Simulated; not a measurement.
`C/[C]([GeH3])=C\F` and `BN/C(C)=C\F` differ in one atom or group (the configuration at the double bond changes too).

PBE0-D4/def2-TZVP geometries, multiplicity 1. Each molecule was computed in one conformer, which needn't be the lowest.

Scalar relativity is left out up to krypton.

| property | `C/[C]([GeH3])=C\F` |
| --- | --- |
| HOMO energy (PBE0/def2-TZVPP) / eV | -7.37 |
| HOMO energy (PBE/def2-TZVPP) / eV | -6.17 |
| HOMO energy (ωB97M-V/def2-TZVPP) / eV | -9.58 |
| HOMO–LUMO gap (B3LYP/def2-TZVPP) / eV | 7.10 |
| HOMO–LUMO gap (ωB97M-V/def2-TZVPP) / eV | 11.88 |
| LUMO energy (PBE0/def2-TZVPP) / eV | 0.19 |

(1) What does the change do to each property? (An estimate is asked.)

## Answers

(1) The calculation gave: 
| property | `BN/C(C)=C\F` | shift |
| --- | --- | --- |
| HOMO energy (PBE0/def2-TZVPP) / eV | -6.63 | 0.74 |
| HOMO energy (PBE/def2-TZVPP) / eV | -5.55 | 0.62 |
| HOMO energy (ωB97M-V/def2-TZVPP) / eV | -8.79 | 0.79 |
| HOMO–LUMO gap (B3LYP/def2-TZVPP) / eV | 5.63 | -1.47 |
| HOMO–LUMO gap (ωB97M-V/def2-TZVPP) / eV | 10.06 | -1.82 |
| LUMO energy (PBE0/def2-TZVPP) / eV | -0.57 | -0.76 |

With PBE0 the HOMO rises by 0.74 eV and the LUMO falls by 0.76 eV, so the gap narrows by about 1.50 eV. PBE moves the HOMO by 0.62 eV and ωB97M-V by 0.79 eV.

B3LYP here is the variant with VWN-RPA as its local correlation; programs differ in this.

Positive LUMOs are unbound, so they and the gaps depend on the basis.

Wall times of runs on species here (12 to 13 atoms): PBE0-D4/def2-TZVPP single point (2 runs), 2.8 to 4 s each; wB97M-V/def2-TZVPP single point (2 runs), 11 to 15 s each; PBE0-D4/def2-TZVP relaxation (2 runs), 25 to 83 s each. They ran on 4 threads of Arm Neoverse V1 or Arm Neoverse V2. The hosts were shared with other jobs. The program was a development build.
